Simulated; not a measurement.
Consider the cleavage of the Si–Al bond: `[AlH2][SiH2]CS[SiH3]` + NH₃ → `N[SiH2]CS[SiH3]` + `[AlH3]`.

Isolated molecules relaxed with PBE0-D4/def2-TZVP; ΔE leaves out vibrations. CCSD(T)/CBS is the MP2 limit (def2-TZVPP, def2-QZVPP) plus CCSD(T) − MP2 in def2-TZVPP, frozen cores. This one scheme is used for every species. DFT in def2-TZVPP. One conformer a species, not always the lowest. Close contacts that the SMILES don't draw, and that count in the energies: S···Al 2.52 Å in `[AlH2][SiH2]CS[SiH3]`.

`[AlH2][SiH2]CS[SiH3]`:

```xyz
14

Al   -1.650   -0.461   -0.990
Si    0.566   -0.487   -2.062
C     1.325   -0.122   -0.325
S     0.084   -0.898    0.783
Si   -0.276    0.647    2.246
H    -2.667   -1.683   -1.013
H    -2.164    0.988   -0.550
H     1.105   -1.814   -2.483
H     1.101    0.515   -3.031
H     1.330    0.956   -0.149
H     2.310   -0.527   -0.094
H    -1.539    0.273    2.920
H    -0.377    1.943    1.538
H     0.854    0.671    3.208
```

NH₃:

Z-matrix (Å, degrees):
```
N
H 1 1.013
H 1 1.013 2 107.1
H 1 1.013 2 107.1 3 -114.5
```

`N[SiH2]CS[SiH3]`:

Z-matrix (Å, degrees):
```
Si
C 1 1.880
N 1 1.715 2 107.6
H 1 1.493 2 107.1 3 125.4
H 1 1.488 2 110.2 3 -117.2
S 2 1.824 1 108.5 3 -62.3
H 2 1.093 1 108.6 3 57.3
H 2 1.093 1 110.9 3 177.0
H 3 1.007 1 120.2 2 -164.1
H 3 1.008 1 118.9 2 53.1
Si 6 2.126 2 99.3 1 165.4
H 11 1.487 6 110.4 2 -58.8
H 11 1.487 6 110.9 2 61.2
H 11 1.484 6 106.9 2 -178.8
```

`[AlH3]`:

Cartesian coordinates in Å:
```
Al 0.000 0.000 0.000
H 0.402 -0.583 -1.419
H 1.030 0.892 0.811
H -1.432 -0.309 0.608
```

CCSD(T)/CBS gives -0.06 eV.

Task: Another level gave -0.06 eV. Which?
A. B2PLYP/def2-TZVPP
B. PBE-D4/def2-TZVPP
C. HF/def2-TZVPP
D. CCSD(T)/def2-TZVPP

Result: D. CCSD(T)/def2-TZVPP -0.06, HF/def2-TZVPP -0.51, PBE-D4 0.20, B2PLYP -0.19 eV.

Largest T1 diagnostic among the species: 0.012.

In def2-TZVPP, CCSD(T) changes the Hartree–Fock value by +0.45 eV (the triples alone add +0.08 eV) and MP2 changes it by +0.39 eV. From PBE to PBE0 (25 % exact exchange), in def2-TZVPP and without D4, ΔE moves by −0.07 eV.

CCSD(T)/CBS has its own doubt, a few kJ/mol and more with outer-core shells, so smaller differences from it don't rank the levels.

Wall-clock times of runs on species here (4 to 14 atoms): PBE0-D4/def2-TZVPP single point (4 runs), 0.35 to 7.5 s each on 2 to 4 threads, plus one NVIDIA H100 GPU for one of the runs; CCSD(T)/def2-TZVPP single point (4 runs), 0.85 s to 20 min each on 2 to 4 threads, plus one NVIDIA H100 GPU for one of the runs; CCSD(T)/def2-QZVPP single point (2 runs), 4.9 to 10 s each on 2 threads; MP2/def2-QZVPP single point (2 runs), 3.6 to 46 s each on 2 to 4 threads, plus one NVIDIA H100 GPU for one of the runs. They ran on AMD EPYC 7R13 or Arm Neoverse V1 (where recorded). Some hosts and some GPUs were shared, and the program was a development build.
